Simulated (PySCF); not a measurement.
C2H4BClO2Si, SMILES OB(O)C#C[SiH2]Cl. Heavy atoms are numbered as in [SiH2:1]([Cl:2])[C:3]#[C:4][B:5]([OH:6])[OH:7]. Hydrogens are named by the atom that carries them.

The structure is a stationary point at PBE0-D3(BJ)/def2-SVP. The structure was generated by enumeration, and PubChem lists no compound with its InChIKey, so it may never have been made. The values are those of a single conformer.

All values below come from M06-2X/def2-TZVP (PySCF).

ESP charges are fitted to the potential on shells at 1.4 to 2.0 van der Waals radii. Atomic charges (e), one atom of each kind:

| atom | ESP fit | meta-Löwdin |
|---|---|---|
| Si1 (SiH2) | 0.11 | ? |
| Cl2 | -0.12 | -0.30 |
| C3 | 0.12 | ? |
| C4 | -0.59 | -0.13 |
| B5 | 0.89 | ? |
| O6 (OH) | -0.67 | ? |
| H on Si1 | 0.02 | -0.09 |
| H on O6 | 0.43 | 0.36 |

Problem. What belongs in the gaps? (Estimate from the structure and the level; the computed values follow.)

Solution. 
- Si1 (SiH2), meta-Löwdin: 0.74
- C3, meta-Löwdin: -0.30
- B5, meta-Löwdin: 0.47
- O6 (OH), meta-Löwdin: -0.51

Problem. Give the Mayer and Wiberg (Löwdin basis) orders of the bonds. (An estimate is asked for; the answer gives what the named calculation found.)

Solution. 
| bond | Mayer | Wiberg |
|---|---|---|
| Si1–Cl2 | 1.15 | 1.81 |
| Si1–C3 | 0.90 | 1.19 |
| C3–C4 | 2.88 | 2.74 |
| C4–B5 | 1.03 | 1.15 |
| B5–O6 | 1.34 | 2.00 |
| B5–O7 | 1.34 | 2.00 |
